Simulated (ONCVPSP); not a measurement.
Building the ONCV potential for Pm (LDA (Perdew-Wang 92), scalar-relativistic).

The input file (ONCVPSP 4.0.1):

```
# ATOM AND REFERENCE CONFIGURATION
# atsym  z   nc   nv     iexc    psfile
  Pm 61.00    9    4  -001012      upf
#
#   n    l    f
    1    0    2.00
    2    0    2.00
    2    1    6.00
    3    0    2.00
    3    1    6.00
    3    2   10.00
    4    0    2.00
    4    1    6.00
    4    2   10.00
    4    3    5.00
    5    0    2.00
    5    1    6.00
    6    0    1.00
#
# PSEUDOPOTENTIAL AND OPTIMIZATION
# lmax
    3
#
#   l,   rc,      ep,       ncon, nbas, qcut
    0    2.25    0.00    5    9    5.10
    1    1.70    0.00    3    7    5.80
    2    2.25    0.02    4    8    4.20
    3    1.25    0.00    4    9   13.50
#
# LOCAL POTENTIAL
# lloc, lpopt,  rc(5),   dvloc0
    4    5    0.85    3.00
#
# VANDERBILT-KLEINMAN-BYLANDER PROJECTORs
# l, nproj, debl
    0    2    3.80
    1    1    1.20
    2    2    1.40
    3    2    0.60
#
# MODEL CORE CHARGE
# icmod, fcfact, rcfact
    3    3.50    1.10
#
# LOG DERIVATIVE ANALYSIS
# epsh1, epsh2, depsh
   -3.00    5.00    0.02
#
# OUTPUT GRID
# rlmax, drl
    6.00    0.01
#
# TEST CONFIGURATIONS
# ncnf
    4
# nvcnf
#   n    l    f
    4
    4    3    5.00
    5    0    2.00
    5    1    6.00
    6    0    2.00
#
    4
    4    3    5.00
    5    0    2.00
    5    1    6.00
    6    0    0.00
#
    4
    4    3    4.00
    5    0    2.00
    5    1    6.00
    6    0    0.00
#
    5
    4    3    5.00
    5    0    2.00
    5    1    6.00
    6    0    0.00
    6    1    1.00
#
```

Command:

```bash
oncvpsp.x < Pm.dat > Pm.out
```

The program printed (shortened: citation, most of the input echo, consistency checks and plot data are left out):

```
ONCVPSP  (Optimized Norm-Conservinng Vanderbilt PSeudopotential)
scalar-relativistic version 4.0.1

#   n    l    f        energy (Ha)
    1    0    2.00    -1.6532158E+03
    2    0    2.00    -2.6901774E+02
    2    1    6.00    -2.4037391E+02
    3    0    2.00    -5.8817351E+01
    3    1    6.00    -4.9823064E+01
    3    2   10.00    -3.7466350E+01
    4    0    2.00    -1.1855168E+01
    4    1    6.00    -8.9017949E+00
    4    2   10.00    -4.7300870E+00
    4    3    5.00    -3.0962698E-01
    5    0    2.00    -1.7690282E+00
    5    1    6.00    -1.0612986E+00
    6    0    1.00    -3.1475461E-01

Reference configufation results
  iterations    28
  all-electron total energy (Ha)   -1.00132933D+04

Begin loop to  construct optimized pseudo wave functions
and semi-local pseudopoentials for all angular momenta

Calculating optimized projector #   1

 for l=   0

    Fraction of norm inside rc  0.940317
    Optimizing pswf for qcut=   5.10 a_B^-1,  ecut=  13.01 Ha
    Residual kinetic energy error=  8.87D-05 Ha

    Energy error per electron        Cutoff
         Ha          eV             Ha
         0.01000     0.27211        8.08
         0.00100     0.02721       10.61
         0.00010     0.00272       13.46
         0.00001     0.00027       41.30

Calculating optimized projector #   2

 for l=   0

    Fraction of norm inside rc  0.071673
    Optimizing pswf for qcut=   5.10 a_B^-1,  ecut=  13.01 Ha
    Residual kinetic energy error=  4.43D-05 Ha

    Energy error per electron        Cutoff
         Ha          eV             Ha
         0.01000     0.27211        6.25
         0.00100     0.02721        9.73
         0.00010     0.00272       12.15
         0.00001     0.00027       20.54

Calculating optimized projector #   1

 for l=   1

    Fraction of norm inside rc  0.557594
    Optimizing pswf for qcut=   5.80 a_B^-1,  ecut=  16.81 Ha
    Residual kinetic energy error=  1.58D-04 Ha

    Energy error per electron        Cutoff
         Ha          eV             Ha
         0.01000     0.27211        9.56
         0.00100     0.02721       13.88
         0.00010     0.00272       21.57
         0.00001     0.00027       64.86

WARNING wellstate: moderately localized bound state found for n= 5 l=  2
WARNING scattering state with energy  0.05000000
WARNING will be used for the first projector

   Wellstate for l =  2  n =  6
     eigenvalue =   0.0500
     asymptotic potential =   0.5500
     half-point radius =  8.5709

   Wellstate for l =  2  n =  7
     eigenvalue =   1.4500
     asymptotic potential =   1.9500
     half-point radius =  4.5764

Calculating optimized projector #   1

 for l=   2

    Fraction of norm inside rc  0.137125
    Optimizing pswf for qcut=   4.19 a_B^-1,  ecut=   8.78 Ha
    Residual kinetic energy error=  4.60D-05 Ha

    Energy error per electron        Cutoff
         Ha          eV             Ha
         0.01000     0.27211        4.52
         0.00100     0.02721        6.51
         0.00010     0.00272        8.33
         0.00001     0.00027       12.99

Calculating optimized projector #   2

 for l=   2

    Fraction of norm inside rc  0.120062
    Optimizing pswf for qcut=   4.19 a_B^-1,  ecut=   8.78 Ha
    Residual kinetic energy error=  5.47D-04 Ha

    Energy error per electron        Cutoff
         Ha          eV             Ha
         0.01000     0.27211        6.22
         0.00100     0.02721        8.29
         0.00010     0.00272       10.18
         0.00001     0.00027       17.30

   Wellstate for l =  3  n =  5
     eigenvalue =   0.2904
     asymptotic potential =   0.7904
     half-point radius =  5.5121

Calculating optimized projector #   1

 for l=   3

    Fraction of norm inside rc  0.730222
    Optimizing pswf for qcut=  13.50 a_B^-1,  ecut=  91.13 Ha
    Residual kinetic energy error=  1.66D-05 Ha

    Energy error per electron        Cutoff
         Ha          eV             Ha
         0.01000     0.27211       67.81
         0.00100     0.02721       77.45
         0.00010     0.00272       84.88
         0.00001     0.00027      124.39

Calculating optimized projector #   2

 for l=   3

    Fraction of norm inside rc  0.045191
    Optimizing pswf for qcut=  13.50 a_B^-1,  ecut=  91.13 Ha
    Residual kinetic energy error=  1.94D-06 Ha

    Energy error per electron        Cutoff
         Ha          eV             Ha
         0.01000     0.27211       55.68
         0.00100     0.02721       68.84
         0.00010     0.00272       78.80
         0.00001     0.00027       86.30

Construct Vanderbilt / Kleinmman-Bylander projectors

B matrix Hermiticity error, ll=   0
   1   2    1.1925E-04

  Orthonormal projector coefficients  1.6410E+01  1.1567E+00

B matrix Hermiticity error, ll=   2
   1   2    5.5170E-05

  Orthonormal projector coefficients  7.3694E+00  5.4004E-01

B matrix Hermiticity error, ll=   3
   1   2    7.5958E-05

  Orthonormal projector coefficients -1.1673E+01 -4.3050E+00

Model core correction analysis
  based on d2Exc/dn_idn_j

d2excae - all-electron derivatives

   -1.716888D-02   -1.276090D-02   -1.024223D-02   -2.363680D-03
   -1.276067D-02   -2.302995D-02   -2.051660D-02   -2.424771D-03
   -1.024202D-02   -2.051658D-02   -2.083684D-02   -4.522907D-03
   -2.362034D-03   -2.424393D-03   -4.520701D-03   -3.573162D-02

d2excps - pseudofunction derivatives with no core correction

   -4.806518D-02   -2.349355D-02   -1.513199D-02   -3.574440D-03
   -2.349432D-02   -2.625363D-02   -2.284646D-02   -2.783500D-03
   -1.513219D-02   -2.284646D-02   -2.306032D-02   -4.724290D-03
   -3.572951D-03   -2.783149D-03   -4.722092D-03   -3.577204D-02

rms 2nd derivative error    8.882112E-03

rmatch, rhocmatch    1.0254    7.2409

Teter function model core charge with specified parameters

d2excps - pseudofunction derivatives with core correction

   -3.739644D-02   -2.018596D-02   -1.379223D-02   -3.182932D-03
   -2.018607D-02   -2.456892D-02   -2.202554D-02   -2.602540D-03
   -1.379216D-02   -2.202550D-02   -2.257415D-02   -4.643065D-03
   -3.181342D-03   -2.602169D-03   -4.640864D-03   -3.575175D-02

rms 2nd derivative error    5.894933E-03

Pseudoatom total energy  -67.669324

Diagnostic tests using Vanderbilt-Kleinman-Bylander pseudopotentials
  1 or more projectors used as specified by nproj input data

   l    rcore       rmatch      e in        delta e   norm test  slope test

   0   2.2584568   2.3270285  -1.7690282   0.0000006   1.0001177   1.0001137
   0   2.2584568   2.3270285  -0.3147546   0.0000017   1.0000262   1.0000221

   1   1.7049306   1.7566960  -1.0612986   0.0000386   1.0000049   1.0001344

   2   2.2584568   2.3270285   0.0500000   0.0000017   1.0000884   1.0000884
   2   2.2584568   2.3270285   1.4500000   0.0000074   1.0002464   1.0002464

   3   1.2566365   1.2947908  -0.3096270   0.0000127   1.0002359   1.0001954
   3   1.2566365   1.2947908   0.2903730  -0.0000051   1.0003958   1.0003958

 Testing for bound ghosts
   n   l    E NL Schr. Eq   E Basis Diag.   E Cutoff

       0                      -11.351077     68.76  WARNING - GHOST(-)
   1   0       -1.769028       -1.769024     68.76
   2   0       -0.314753       -0.294541     68.76

       1                       -4.617319     52.94  WARNING - GHOST(-)
   2   1       -1.061260       -1.060679     52.94

   3   2       -0.275317       -0.269666     67.75

   4   3       -0.309614       -0.302877    312.48

 Testing for highly-localized positive-energy ghosts
       l    <radius>/rc     E Basis Diag.   E Cutoff

       2        0.817334        4.849941     67.75  WARNING - GHOST(+)

Test configuration 0

   n   l     f        eae           eps        diff
   1   0  2.0000-1653.21579964
   2   0  2.0000 -269.01773781
   2   1  6.0000 -240.37391287
   3   0  2.0000  -58.81735074
   3   1  6.0000  -49.82306375
   3   2 10.0000  -37.46634959
   4   0  2.0000  -11.85516815
   4   1  6.0000   -8.90179489
   4   2 10.0000   -4.73008699
   4   3  5.0000   -0.30962698   -0.30961433    1.27D-05
   5   0  2.0000   -1.76902818   -1.76902756    6.20D-07
   5   1  6.0000   -1.06129860   -1.06125999    3.86D-05
   6   0  1.0000   -0.31475461   -0.31475289    1.72D-06

    Total energies and differences
      AE_ref= -1.00132933D+04  AE_tst= -1.00132933D+04  dif=  0.00D+00
      PS_ref= -6.76693242D+01  PS_tst= -6.76693242D+01  dif=  0.00D+00
      PSP excitation error=  0.00D+00

Test configuration 1

   n   l     f        eae           eps        diff
   1   0  2.0000-1652.99123670
   2   0  2.0000 -268.79425961
   2   1  6.0000 -240.15029640
   3   0  2.0000  -58.59526918
   3   1  6.0000  -49.60095225
   3   2 10.0000  -37.24410568
   4   0  2.0000  -11.63253279
   4   1  6.0000   -8.67896143
   4   2 10.0000   -4.50692437
   4   3  5.0000   -0.08620789   -0.08597040    2.37D-04
   5   0  2.0000   -1.54315207   -1.54336660   -2.15D-04
   5   1  6.0000   -0.83625648   -0.83626487   -8.39D-06
   6   0  2.0000   -0.13517303   -0.13519244   -1.94D-05

    Total energies and differences
      AE_ref= -1.00132933D+04  AE_tst= -1.00135166D+04  dif= -2.23D-01
      PS_ref= -6.76693242D+01  PS_tst= -6.78924682D+01  dif= -2.23D-01
      PSP excitation error= -2.06D-04

Test configuration 2

   n   l     f        eae           eps        diff
   1   0  2.0000-1653.47768491
   2   0  2.0000 -269.27785717
   2   1  6.0000 -240.63422768
   3   0  2.0000  -59.07536170
   3   1  6.0000  -50.08111662
   3   2 10.0000  -37.72460152
   4   0  2.0000  -12.11387121
   4   1  6.0000   -9.16076463
   4   2 10.0000   -4.98948788
   4   3  5.0000   -0.56881435   -0.56933374   -5.19D-04
   5   0  2.0000   -2.03128956   -2.03104354    2.46D-04
   5   1  6.0000   -1.32128328   -1.32116641    1.17D-04

    Total energies and differences
      AE_ref= -1.00132933D+04  AE_tst= -1.00128839D+04  dif=  4.09D-01
      PS_ref= -6.76693242D+01  PS_tst= -6.72598644D+01  dif=  4.09D-01
      PSP excitation error= -8.88D-05

Test configuration 3

   n   l     f        eae           eps        diff
   1   0  2.0000-1654.11781584
   2   0  2.0000 -269.94049620
   2   1  6.0000 -241.29349157
   3   0  2.0000  -59.76841995
   3   1  6.0000  -50.77342948
   3   2 10.0000  -38.41414613
   4   0  2.0000  -12.78698970
   4   1  6.0000   -9.82777486
   4   2 10.0000   -5.64550467
   4   3  4.0000   -1.17555254   -1.17895582   -3.40D-03
   5   0  2.0000   -2.55472386   -2.56245507   -7.73D-03
   5   1  6.0000   -1.80947113   -1.80831184    1.16D-03

    Total energies and differences
      AE_ref= -1.00132933D+04  AE_tst= -1.00120199D+04  dif=  1.27D+00
      PS_ref= -6.76693242D+01  PS_tst= -6.63954252D+01  dif=  1.27D+00
      PSP excitation error= -5.64D-04

Test configuration 4

psatom: WARNING lschvkbb convergence error n,l,iter=   3   1   2
ea(ii),et,emin,emax -3.523945E-01 -3.876339E-01 -3.876339E-01 -3.876339E-01
run_config: WARNING for fully non-local PS atom, stg. 2
 WARNING no output for configuration 5
```

Note: ghosts flagged at negative energy: s at -308.9 eV, p at -125.6 eV; GHOST(+) flagged for d at 132.0 eV. A true bound ghost makes a file unfit for plane-wave use.

The run took about 4 s on one core of a shared server CPU.
